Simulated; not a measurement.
Computed with an electronic-structure code on PBE0-D4/def2-TZVP structures; ΔE is electronic, products minus reactants. CCSD(T)/CBS is the MP2 limit (def2-TZVPP, def2-QZVPP) plus CCSD(T) − MP2 in def2-TZVPP, frozen cores. This one scheme is used for every species. For Ga outer-core shells are correlated without core-valence functions, which leaves a few kJ/mol of doubt a bond. Scalar relativity is left out up to krypton. One conformer a species, not always the lowest.

Consider the ligand exchange at a Ga–N bond: `[CH3][GaH][NH2]` + `OCF` → `[CH3][GaH][O]CF` + NH₃.

`[CH3][GaH][NH2]`:

```xyz
9

C     1.297   -0.048   -0.742
Ga   -0.449   -0.596   -0.035
N    -1.351    0.577    1.024
H     1.288   -0.061   -1.834
H     2.076   -0.742   -0.417
H     1.569    0.956   -0.411
H    -1.166   -1.965   -0.289
H    -2.251    0.388    1.432
H    -1.014    1.491    1.273
```

`OCF`:

```xyz
6

O     0.404    0.609    0.798
C     0.040   -0.308   -0.152
F     0.038    0.256   -1.413
H    -0.302    1.253    0.905
H    -0.968   -0.709    0.005
H     0.788   -1.101   -0.143
```

`[CH3][GaH][O]CF`:

Z-matrix (Å, degrees):
```
C
Ga 1 1.953
H 1 1.090 2 112.0
H 1 1.092 2 110.3 3 -121.7
H 1 1.092 2 109.0 3 120.7
O 2 1.817 1 117.5 3 165.8
H 2 1.557 1 132.5 3 -12.5
C 6 1.355 2 121.7 1 11.9
F 8 1.397 6 110.6 2 53.2
H 8 1.095 6 110.0 2 170.5
H 8 1.100 6 113.5 2 -65.0
```

NH₃:

Cartesian coordinates in Å:
```
N 0.155 -0.178 0.154
H -0.713 -0.601 -0.152
H -0.088 0.655 0.675
H 0.647 0.124 -0.677
```

```
          species  MP2/CBS(def2) energy (Eh)
`[CH3][GaH][NH2]`                -2020.28296
            `OCF`                 -214.77658
`[CH3][GaH][O]CF`                -2178.57917
              NH₃                  -56.48866
```

Q: Work out ΔE.

A: ΔE = (-2178.57917) + (-56.48866) − (-2020.28296) − (-214.77658) = -0.00829 Eh = -0.23 eV. CCSD(T)/CBS gives -0.23 eV.

Largest T1 diagnostic among the species: 0.013.

The D4 term adds −0.05 eV with B3LYP and −0.03 eV with PBE0; it sums over pairs of atoms, weighted by their polarisabilities, and B3LYP, whose exchange is more repulsive, gets the larger term.

B3LYP here is the variant with VWN-RPA as its local correlation; programs differ in this.

Wall-clock times of runs on species here (4 to 11 atoms): PBE0-D4/def2-TZVPP single point (4 runs), 0.46 to 3.9 s each on 2 to 4 threads; CCSD(T)/def2-QZVPP single point, 10 s on 2 threads; MP2/def2-QZVPP single point (3 runs), 4.3 to 29 s each on 2 to 4 threads; PBE0-D4/def2-TZVP vibrational analysis (3 runs), 7.5 s to 2.1 min each on 2 threads; PBE0-D4/def2-TZVP relaxation (4 runs), 2.4 to 87 s each on 2 to 4 threads; CCSD(T)/def2-TZVPP single point (4 runs), 1.6 s to 5.2 min each on 2 to 4 threads. They ran on AMD EPYC 7R13 or Arm Neoverse V1 (where recorded). Some hosts were shared with other jobs. The program was a development build.
